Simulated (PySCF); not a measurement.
PySCF job for silylphosphine (H₅PSi), SMILES [SiH3]P, B3LYP/def2-TZVPD. The structure is a stationary point at PBE0-D3(BJ)/def2-TZVP.

```python
import numpy as np
from pyscf import gto, scf, dft, lo
from pyscf.data import radii
from pyscf.prop.polarizability import rks as pol

mol = gto.M(
    atom='''
    Si   -1.08938459   -0.00646163   -0.00000000
    P     1.16203327    0.11884963    0.00000000
    H    -1.58977374    0.69733581    1.20933324
    H    -1.58977374    0.69733583   -1.20933323
    H    -1.61259642   -1.39775590   -0.00000001
    H     1.30651459   -0.84459872    1.03430325
    H     1.30651458   -0.84459870   -1.03430326
    ''',
    basis='def2-TZVPD',
    charge=0,
    spin=0,
    symmetry=True,
    max_memory=1600,
    verbose=4,
)
mf = dft.RKS(mol, xc='b3lyp').density_fit(auxbasis='def2-universal-jkfit')
mf.grids.level = 3
mf.conv_tol = 1e-10
mf.max_cycle = 100
mf.kernel()
mf.analyze()

# [left out here: the lines that compute and print the populations, bond orders and multipoles]
```

Log of the run:

```
[...]
MO #20 (A" #5), energy= 0.00295312334414977 occ= 0
MO #21 (A' #16), energy= 0.0223026497954759 occ= 0
MO #22 (A" #6), energy= 0.0239442996945014 occ= 0
MO #23 (A' #17), energy= 0.0467946084378756 occ= 0
MO #24 (A' #18), energy= 0.0582292297189745 occ= 0
MO #25 (A' #19), energy= 0.0731745835519634 occ= 0
MO #26 (A" #7), energy= 0.0747376748719137 occ= 0
MO #27 (A' #20), energy= 0.0860694464720305 occ= 0
MO #28 (A" #8), energy= 0.0901885412117016 occ= 0
MO #29 (A' #21), energy= 0.103185345275612 occ= 0
MO #30 (A" #9), energy= 0.110049358262756 occ= 0
MO #31 (A' #22), energy= 0.121049385779277 occ= 0
MO #32 (A' #23), energy= 0.125708069634453 occ= 0
MO #33 (A' #24), energy= 0.165360326557428 occ= 0
MO #34 (A" #10), energy= 0.172459442291491 occ= 0
MO #35 (A' #25), energy= 0.190556610394378 occ= 0
MO #36 (A" #11), energy= 0.197053698779442 occ= 0
MO #37 (A' #26), energy= 0.208152695319205 occ= 0
MO #38 (A" #12), energy= 0.217525541147399 occ= 0
MO #39 (A' #27), energy= 0.231502696332906 occ= 0
MO #40 (A' #28), energy= 0.245364957166336 occ= 0
MO #41 (A" #13), energy= 0.247706904921032 occ= 0
MO #42 (A" #14), energy= 0.257189672185761 occ= 0
MO #43 (A' #29), energy= 0.257575960714827 occ= 0
MO #44 (A' #30), energy= 0.259639100365628 occ= 0
MO #45 (A" #15), energy= 0.281843231691684 occ= 0
MO #46 (A" #16), energy= 0.289100367611305 occ= 0
MO #47 (A' #31), energy= 0.289812682252691 occ= 0
MO #48 (A' #32), energy= 0.315813375114635 occ= 0
MO #49 (A' #33), energy= 0.330813471943028 occ= 0
MO #50 (A' #34), energy= 0.35965474862985 occ= 0
MO #51 (A' #35), energy= 0.388721016870786 occ= 0
MO #52 (A" #17), energy= 0.389428634304965 occ= 0
MO #53 (A" #18), energy= 0.39900393798059 occ= 0
MO #54 (A' #36), energy= 0.403191441141439 occ= 0
MO #55 (A' #37), energy= 0.405639488556076 occ= 0
MO #56 (A' #38), energy= 0.422800874831639 occ= 0
MO #57 (A" #19), energy= 0.425084192274647 occ= 0
MO #58 (A" #20), energy= 0.433213048127861 occ= 0
MO #59 (A' #39), energy= 0.448764367767074 occ= 0
MO #60 (A" #21), energy= 0.474333907653851 occ= 0
MO #61 (A' #40), energy= 0.478498191531905 occ= 0
MO #62 (A' #41), energy= 0.499254514388399 occ= 0
MO #63 (A" #22), energy= 0.545847081801875 occ= 0
MO #64 (A' #42), energy= 0.54837038815981 occ= 0
MO #65 (A' #43), energy= 0.574630683782216 occ= 0
MO #66 (A" #23), energy= 0.575069152959216 occ= 0
MO #67 (A' #44), energy= 0.63139248078563 occ= 0
MO #68 (A' #45), energy= 0.651763830864061 occ= 0
MO #69 (A" #24), energy= 0.657114412474263 occ= 0
MO #70 (A' #46), energy= 0.701435626131855 occ= 0
MO #71 (A' #47), energy= 0.712848752170371 occ= 0
MO #72 (A" #25), energy= 0.740715263533734 occ= 0
MO #73 (A' #48), energy= 0.875093997750815 occ= 0
MO #74 (A" #26), energy= 0.991276055335773 occ= 0
MO #75 (A' #49), energy= 1.02539546215703 occ= 0
MO #76 (A" #27), energy= 1.042766561787 occ= 0
MO #77 (A' #50), energy= 1.05888781731341 occ= 0
MO #78 (A' #51), energy= 1.10129930410335 occ= 0
MO #79 (A" #28), energy= 1.1123237179133 occ= 0
MO #80 (A' #52), energy= 1.1632283441397 occ= 0
MO #81 (A" #29), energy= 1.16808608821663 occ= 0
MO #82 (A' #53), energy= 1.17507748654019 occ= 0
MO #83 (A" #30), energy= 1.20923965244943 occ= 0
MO #84 (A' #54), energy= 1.21460272480558 occ= 0
MO #85 (A" #31), energy= 1.29344989583659 occ= 0
MO #86 (A' #55), energy= 1.30040139081493 occ= 0
MO #87 (A' #56), energy= 1.35053171123887 occ= 0
MO #88 (A" #32), energy= 1.35269411830767 occ= 0
MO #89 (A' #57), energy= 1.36925188181532 occ= 0
MO #90 (A" #33), energy= 1.37761946080971 occ= 0
MO #91 (A' #58), energy= 1.40220420983513 occ= 0
MO #92 (A' #59), energy= 1.43474945749902 occ= 0
MO #93 (A' #60), energy= 1.45005244489979 occ= 0
MO #94 (A" #34), energy= 1.47228608410756 occ= 0
MO #95 (A' #61), energy= 1.51584909626735 occ= 0
MO #96 (A" #35), energy= 1.51677787925841 occ= 0
MO #97 (A' #62), energy= 1.58631837226963 occ= 0
MO #98 (A' #63), energy= 1.67416840891052 occ= 0
MO #99 (A' #64), energy= 1.74941933713125 occ= 0
MO #100 (A" #36), energy= 1.77150705310315 occ= 0
MO #101 (A' #65), energy= 1.82324832795038 occ= 0
MO #102 (A" #37), energy= 1.8247309560453 occ= 0
MO #103 (A' #66), energy= 1.88090805032178 occ= 0
MO #104 (A" #38), energy= 1.89287887298938 occ= 0
MO #105 (A" #39), energy= 1.89755271014936 occ= 0
MO #106 (A" #40), energy= 1.99583122166138 occ= 0
MO #107 (A' #67), energy= 2.01415863343952 occ= 0
MO #108 (A' #68), energy= 2.02263558422443 occ= 0
MO #109 (A" #41), energy= 2.05556748300753 occ= 0
MO #110 (A' #69), energy= 2.10145213974402 occ= 0
MO #111 (A' #70), energy= 2.18454678235191 occ= 0
MO #112 (A' #71), energy= 2.22574824391234 occ= 0
MO #113 (A" #42), energy= 2.23190706357723 occ= 0
MO #114 (A' #72), energy= 2.46918893105429 occ= 0
MO #115 (A' #73), energy= 2.49605244617313 occ= 0
MO #116 (A" #43), energy= 2.50100715088663 occ= 0
MO #117 (A' #74), energy= 2.59606621302535 occ= 0
MO #118 (A" #44), energy= 2.77015579922508 occ= 0
MO #119 (A' #75), energy= 2.78926061226837 occ= 0
MO #120 (A" #45), energy= 2.90064132210616 occ= 0
MO #121 (A' #76), energy= 2.90426053852513 occ= 0
MO #122 (A' #77), energy= 2.93991379782328 occ= 0
MO #123 (A" #46), energy= 2.95664947642823 occ= 0
MO #124 (A' #78), energy= 6.2633570005133 occ= 0
MO #125 (A" #47), energy= 6.27242857972904 occ= 0
MO #126 (A' #79), energy= 6.34870427812091 occ= 0
MO #127 (A' #80), energy= 7.41656507010179 occ= 0
MO #128 (A" #48), energy= 7.43224600286427 occ= 0
MO #129 (A' #81), energy= 7.56468568500244 occ= 0
MO #130 (A' #82), energy= 10.7605375861924 occ= 0
MO #131 (A' #83), energy= 14.3589657802501 occ= 0
 ** Mulliken pop on meta-lowdin orthogonal AOs  **
 ** Mulliken pop  **
pop of  0 Si 1s           1.99999
pop of  0 Si 2s           1.99964
pop of  0 Si 3s           1.10252
pop of  0 Si 4s           0.00411
pop of  0 Si 5s           0.00016
pop of  0 Si 6s           0.00010
pop of  0 Si 2px          1.99984
pop of  0 Si 2py          1.99984
pop of  0 Si 2pz          1.99984
pop of  0 Si 3px          0.76029
pop of  0 Si 3py          0.84624
pop of  0 Si 3pz          0.84371
pop of  0 Si 4px          0.00692
pop of  0 Si 4py          0.00686
pop of  0 Si 4pz          0.00665
pop of  0 Si 5px          0.00042
pop of  0 Si 5py          0.00066
pop of  0 Si 5pz          0.00072
pop of  0 Si 6px          0.00004
pop of  0 Si 6py          0.00008
pop of  0 Si 6pz          0.00007
pop of  0 Si 3dxy         0.00524
pop of  0 Si 3dyz         0.00608
pop of  0 Si 3dz^2        0.00673
pop of  0 Si 3dxz         0.00213
pop of  0 Si 3dx2-y2      0.00837
pop of  0 Si 4dxy         0.00150
pop of  0 Si 4dyz         0.00126
pop of  0 Si 4dz^2        0.00121
pop of  0 Si 4dxz         0.00191
pop of  0 Si 4dx2-y2      0.00113
pop of  0 Si 5dxy         0.00041
pop of  0 Si 5dyz         0.00026
pop of  0 Si 5dz^2        0.00036
pop of  0 Si 5dxz         0.00049
pop of  0 Si 5dx2-y2      0.00027
pop of  0 Si 4f-3         0.00025
pop of  0 Si 4f-2         0.00023
pop of  0 Si 4f-1         0.00093
pop of  0 Si 4f+0         0.00004
pop of  0 Si 4f+1         0.00074
pop of  0 Si 4f+2         0.00010
pop of  0 Si 4f+3         0.00118
pop of  1 P 1s            1.99997
pop of  1 P 2s            1.99807
pop of  1 P 3s            1.60700
pop of  1 P 4s            0.00392
pop of  1 P 5s            0.00060
pop of  1 P 6s            0.00012
pop of  1 P 2px           1.99982
pop of  1 P 2py           1.99983
pop of  1 P 2pz           1.99980
pop of  1 P 3px           1.19306
pop of  1 P 3py           1.34165
pop of  1 P 3pz           0.92392
pop of  1 P 4px           0.00386
pop of  1 P 4py           0.00347
pop of  1 P 4pz           0.00727
pop of  1 P 5px           0.00033
pop of  1 P 5py           0.00032
pop of  1 P 5pz           0.00075
pop of  1 P 6px           0.00012
pop of  1 P 6py           0.00023
pop of  1 P 6pz           0.00008
pop of  1 P 3dxy          0.00286
pop of  1 P 3dyz          0.01340
pop of  1 P 3dz^2         0.00313
pop of  1 P 3dxz          0.00039
pop of  1 P 3dx2-y2       0.01153
pop of  1 P 4dxy          0.00064
pop of  1 P 4dyz          0.00151
pop of  1 P 4dz^2         0.00046
pop of  1 P 4dxz          0.00072
pop of  1 P 4dx2-y2       0.00039
pop of  1 P 5dxy          0.00025
pop of  1 P 5dyz          0.00015
pop of  1 P 5dz^2         0.00004
pop of  1 P 5dxz          0.00012
pop of  1 P 5dx2-y2       0.00004
pop of  1 P 4f-3          0.00007
pop of  1 P 4f-2          0.00003
pop of  1 P 4f-1          0.00088
pop of  1 P 4f+0          0.00000
pop of  1 P 4f+1          0.00031
pop of  1 P 4f+2          0.00005
pop of  1 P 4f+3          0.00059
pop of  2 H 1s            1.08216
pop of  2 H 2s            0.00296
pop of  2 H 3s            0.00050
pop of  2 H 2px           0.00073
pop of  2 H 2py           0.00099
pop of  2 H 2pz           0.00227
pop of  2 H 3px           0.00080
pop of  2 H 3py           0.00076
pop of  2 H 3pz           0.00066
pop of  3 H 1s            1.08216
pop of  3 H 2s            0.00296
pop of  3 H 3s            0.00050
pop of  3 H 2px           0.00073
pop of  3 H 2py           0.00099
pop of  3 H 2pz           0.00227
pop of  3 H 3px           0.00080
pop of  3 H 3py           0.00076
pop of  3 H 3pz           0.00066
pop of  4 H 1s            1.08589
pop of  4 H 2s            0.00304
pop of  4 H 3s            0.00072
pop of  4 H 2px           0.00085
pop of  4 H 2py           0.00304
pop of  4 H 2pz           0.00036
pop of  4 H 3px           0.00076
pop of  4 H 3py           0.00059
pop of  4 H 3pz           0.00077
pop of  5 H 1s            0.97738
pop of  5 H 2s            0.00453
pop of  5 H 3s            0.00115
pop of  5 H 2px           0.00065
pop of  5 H 2py           0.00173
pop of  5 H 2pz           0.00185
pop of  5 H 3px           0.00074
pop of  5 H 3py           0.00098
pop of  5 H 3pz           0.00050
pop of  6 H 1s            0.97738
pop of  6 H 2s            0.00453
pop of  6 H 3s            0.00115
pop of  6 H 2px           0.00065
pop of  6 H 2py           0.00173
pop of  6 H 2pz           0.00185
pop of  6 H 3px           0.00074
pop of  6 H 3py           0.00098
pop of  6 H 3pz           0.00050
 [note: PySCF takes these on meta-Lowdin orbitals]
 ** Mulliken atomic charges  **
charge of    0Si =      0.38048
charge of    1P =     -0.12175
charge of    2H =     -0.09184
charge of    3H =     -0.09184
charge of    4H =     -0.09602
charge of    5H =      0.01049
charge of    6H =      0.01049
Dipole moment(X, Y, Z, Debye): -0.18808, -0.55804,  0.00000
Mulliken charges [ 0.3425 -0.1736 -0.0912 -0.0912 -0.0826  0.048   0.048 ] spin [0. 0. 0. 0. 0. 0. 0.]
lowdin charges [ 0.3032  0.4446 -0.1286 -0.1286 -0.1263 -0.1822 -0.1822] spin [0. 0. 0. 0. 0. 0. 0.]
meta_lowdin charges [ 0.3805 -0.1218 -0.0918 -0.0918 -0.096   0.0105  0.0105] spin [0. 0. 0. 0. 0. 0. 0.]
IAO charges [ 0.4664 -0.0762 -0.1192 -0.1192 -0.1251 -0.0133 -0.0133] spin [0. 0. 0. 0. 0. 0. 0.]
bond order Si1-P2: Mayer 1.027, Wiberg (Lowdin) 1.367
bond order Si1-H3: Mayer 0.955, Wiberg (Lowdin) 0.967
bond order P2-H3: Mayer 0.018, Wiberg (Lowdin) 0.137
bond order Si1-H4: Mayer 0.955, Wiberg (Lowdin) 0.967
bond order P2-H4: Mayer 0.018, Wiberg (Lowdin) 0.137
bond order H3-H4: Mayer 0.018, Wiberg (Lowdin) 0.125
bond order Si1-H5: Mayer 0.940, Wiberg (Lowdin) 0.963
bond order P2-H5: Mayer 0.027, Wiberg (Lowdin) 0.135
bond order H3-H5: Mayer 0.018, Wiberg (Lowdin) 0.126
bond order H4-H5: Mayer 0.018, Wiberg (Lowdin) 0.126
bond order Si1-H6: Mayer 0.022, Wiberg (Lowdin) 0.207
bond order P2-H6: Mayer 0.962, Wiberg (Lowdin) 1.185
bond order Si1-H7: Mayer 0.022, Wiberg (Lowdin) 0.207
bond order P2-H7: Mayer 0.962, Wiberg (Lowdin) 1.185
bond order H6-H7: Mayer 0.008, Wiberg (Lowdin) 0.167
dipole / D [-0.1881 -0.558   0.    ] traceless quadrupole (Buckingham) / D A [[-1.4142 -2.0688  0.    ]
 [-2.0688 -0.4723 -0.    ]
 [ 0.     -0.      1.8865]]
ESP charges [ 0.2729 -0.2326 -0.0548 -0.0548 -0.0917  0.0805  0.0805]
Isotropic polarizability 59.7897548452
Polarizability anisotropy 19.820796584
```

The run converged.
